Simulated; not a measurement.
C3H5BrO can be A, `O=CCCBr`, or B, `C=C(Br)CO`.

Isolated molecules relaxed with PBE0-D4/def2-TZVP; ΔE leaves out vibrations. CBS: MP2 limit from def2 TZ/QZ plus the TZ coupled-cluster correction, frozen cores. Functionals use def2-TZVPP. B3LYP here is the variant with VWN-RPA as its local correlation; programs differ in this. For Br outer-core shells are correlated without core-valence functions, which leaves a few kJ/mol of doubt a bond. Scalar relativity is left out up to krypton. Each species was taken in one conformer, which may not be the lowest.

(1) Which is lower in electronic energy at CCSD(T)/CBS, and by how much? (An estimate is asked.)

(2) Give E(B) − E(A) in kcal/mol with r2SCAN-D4, B2PLYP, HF/def2-TZVPP, MP2/def2-TZVPP, PBE-D4, B3LYP, ωB97M-V. (Best estimate.)

Largest T1 diagnostic: 0.011.

## Answers

(1) The program gave: A, by 10.4 kcal/mol.

(2) The program gave: r2SCAN-D4 11.3, B2PLYP 11.9, HF/def2-TZVPP 14.8, MP2/def2-TZVPP 10.9, PBE-D4 11.2, B3LYP 11.9, ωB97M-V 11.5. None reverses the order clearly.

In def2-TZVPP, CCSD(T) changes the Hartree–Fock value by −3.6 kcal/mol (the triples alone add −0.5 kcal/mol) and MP2 changes it by −3.9 kcal/mol.

Wall times of runs on species here (10 atoms): PBE-D4/def2-TZVPP single point (2 runs), 2.6 to 7.5 s each; CCSD(T)/def2-TZVPP single point (2 runs), 3.9 min each. They ran on 4 threads of Arm Neoverse V1 or Arm Neoverse V2. The hosts were shared, and the program was a development build.
